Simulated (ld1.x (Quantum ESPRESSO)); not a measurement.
# Pseudopotential generation for technetium (Tc): PAW, PBEsol, fully relativistic.

| Property | Result |
| --- | --- |
| Element | Tc (Z = 43) |
| Generator | ld1.x (Quantum ESPRESSO) 7.5 |
| Type | PAW |
| Functional | PBEsol |
| Relativity | fully relativistic |
| Frozen core | [Ar] 3d10 4s2 |
| Valence charge | 13 |
| Reference configuration | 4p6 4d4 5s0 5p0 (charge +3) |
| Partial waves | 5s (bound, empty): rcut 1.80, rcutus 2.10 bohr; 5s channel at 0.75 Ry: rcut 1.80, rcutus 2.10 bohr; 4p (bound): rcut 1.65, rcutus 2.30 bohr; 5p (bound, empty): rcut 1.65, rcutus 2.30 bohr; 4d (bound): rcut 1.75, rcutus 2.25 bohr; 4d channel at -0.1 Ry: rcut 1.75, rcutus 2.25 bohr |
| Local potential | all-electron potential smoothed inside 1.90 bohr (lloc = -1) |
| Core correction | Bessel-smoothed model core inside 1.65 bohr |
| Augmentation charge | PSQ, inside the norm-conserving radii |

Open shells are filled in proportion to 2j + 1 (rel_dist='average').

Calculated quality:

| Item | Value |
| --- | --- |
| Configuration tests | test run stopped at test 1 of 7 (negative rho) |
| Density cutoff estimated by the generator | 150 Ry |

The ghost test of this file was not conclusive.

Generation and tests took about 1.4 s on one core of a shared server CPU.
